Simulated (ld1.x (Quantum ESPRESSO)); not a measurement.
## Building the RRKJ potential for Cm (PW91, scalar-relativistic).

curium, norm-conserving RRKJ (Kleinman–Bylander form), made with ld1.x (Quantum ESPRESSO) 7.5 (PW91, scalar-relativistic). Core [Xe] 4f14 5d10, reference 5f7 6s2 6p6 6d2 7s1 7p0. Waves: 6s (bound): rc 1.65 bohr; 6p (bound): rc 2.45 bohr; 5f (bound): rc 1.10 bohr; 6d (bound): rc 3.35 bohr. Local part: the d channel. Core correction: none. rho0 = 0.001.

Occupied shells without a wave of their own: 7s. They enter only through the test configuration that unscreens the potential.

All-electron outer shells of the reference configuration (PW91, scalar-relativistic, ld1.x):

```csv
shell,level (eV),outermost node (bohr),outermost maximum (bohr)
5p,-246.84,0.38,0.65
5d,-120.35,0.40,0.73
6s,-55.33,0.72,1.23
6p,-25.29,0.82,1.49
5f,-6.10,0.40,0.91
7s,-4.32,1.61,3.27
6d,-1.68,0.98,2.28
7p,-1.09,2.07,4.94
```

(1) Does this generation succeed?

Results:

(1) No. ld1.x (Quantum ESPRESSO) 7.5 stopped with "run_pseudo: Errors in PS-KS equation": the pseudo-atom solver did not find the valence states with the expected number of nodes, which is the usual sign of a ghost state. Before that it printed "Warning: n=1, l=0 expected 0 nodes, found 1".

Time and hardware: the run behind this lasted 1.8 s of wall time on one thread (processor not recorded).
